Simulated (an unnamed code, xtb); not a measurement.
One start relaxed at several levels (xtb for GFN2-xTB, else the unnamed code in def2-TZVP; the unnamed code runs restricted): C2H8Cl2Si2 (intended: SMILES CC[Si]([SiH3])(Cl)Cl), every atom displaced at random, sigma 0.10 A.

```xyz
14

C      0.4614    -1.6222     0.4333
C      0.5058    -0.4776     1.1867
Si    -0.8894     0.8891     0.2572
Si    -0.1218     1.2333    -1.5836
Cl    -1.0984     2.4627     1.6115
Cl    -2.6949    -0.2640     0.2275
H      1.2229    -1.5694    -0.5228
H     -0.2681    -2.3069     0.4640
H      1.2393    -2.3373     0.9015
H      1.5247     0.3078     1.2411
H     -0.0387    -0.5741     2.1446
H     -0.0928     0.0370    -2.5314
H     -1.0279     2.2332    -2.3577
H      1.2779     1.9886    -1.4720
```
Charge 0, spin multiplicity 1.

Bonds are judged by distance (1.2 times the sum of covalent radii, 1.32 for bridging hydrogen, 1.5 where pieces are held stiffly; atoms across a flat four-ring of two O, N, S or halogen bridges, and doubly bridged s-block atoms, are not joined).

```tsv
level	first stationary point	lowering from it (kcal/mol)	final structure	point group	Cl–Si bonds (Å)	C–C bonds (Å)	C–Si bonds (Å)	lowest mode (cm⁻¹)	rough cost (core-s, shared machine)
GFN2-xTB	minimum	0.0	same bonds	C1	2.044 to 2.047	1.526	1.915	46	-
PBE	minimum	0.0	same bonds	C1	2.080 to 2.082	1.535	1.879	60	800
PBE0	minimum	0.0	same bonds	C1	2.063 to 2.065	1.526	1.865	62	2000
```
